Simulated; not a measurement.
Isolated molecules relaxed with PBE0-D4/def2-TZVP; ΔE leaves out vibrations. CBS: MP2 limit from def2 TZ/QZ plus the TZ coupled-cluster correction, frozen cores. DFT in def2-TZVPP. For Ge outer-core shells are correlated without core-valence functions, which leaves a few kJ/mol of doubt a bond. Scalar relativity is left out up to krypton. Each species was taken in one conformer, which may not be the lowest.

Reaction (substitution at a C–Si bond): `C[SiH](F)B[SiH3]` + `O[SiH](F)[O][GeH3]` → `CO[SiH](F)[O][GeH3]` + `F[SiH2]B[SiH3]`

(1) Is it downhill or uphill in electronic energy at CCSD(T)/CBS, and by how much? (An estimate is asked.)

(2) What do these levels give: r2SCAN-D4, BHLYP, SCS-MP2/def2-TZVPP, HF/def2-QZVPP, HF/CBS(def2), MP2/CBS(def2)? (Best estimate.)

(3) What do rigid-rotor, harmonic-oscillator terms from PBE0-D4/def2-TZVP frequencies (298.15 K, 1 bar) make of the CCSD(T)/CBS value? (Best estimate.)

Largest T1 diagnostic among the species: 0.013.

Results:

(1) Computed: Uphill: ΔE = +105.0 kJ/mol.

(2) The program gave: r2SCAN-D4 105.0, BHLYP 95.7, SCS-MP2/def2-TZVPP 100.1, HF/def2-QZVPP 87.3, HF/CBS(def2) 87.2, MP2/CBS(def2) 112.2 kJ/mol.

(3) Computed: ΔZPE = -0.7 kJ/mol, ΔH = +103.9 kJ/mol, ΔS = 1 J/(mol·K), ΔG = +103.5 kJ/mol. Modes under 50 cm⁻¹ make the entropy rough.

In def2-TZVPP, CCSD(T) changes the Hartree–Fock value by +13.7 kJ/mol (the triples alone add +1.1 kJ/mol) and MP2 by +20.9 kJ/mol. At CCSD(T), def2-SVP lies −22.3 kJ/mol from the extrapolated value and def2-TZVPP −3.6 kJ/mol. Leaving LDA and LC-ωPBE aside and taking each functional with its dispersion term where it has one, the values, not all of them listed here, spread over 11.7 kJ/mol, from BLYP-D4 to PBE-QIDH.

Wall-clock times of runs on species here (10 to 13 atoms): BLYP-D4/def2-TZVPP single point (4 runs), 1.5 to 3.9 s each on 2 to 4 threads, plus one NVIDIA H100 GPU for one of the runs; PBE0-D4/def2-TZVP vibrational analysis (4 runs), 1.8 to 2.7 min each on 2 to 4 threads, plus one NVIDIA H100 GPU for one of the runs. They ran on Arm Neoverse V2 or Intel Xeon Platinum 8581C (where recorded). Some hosts and some GPUs were shared, and the program was a development build.
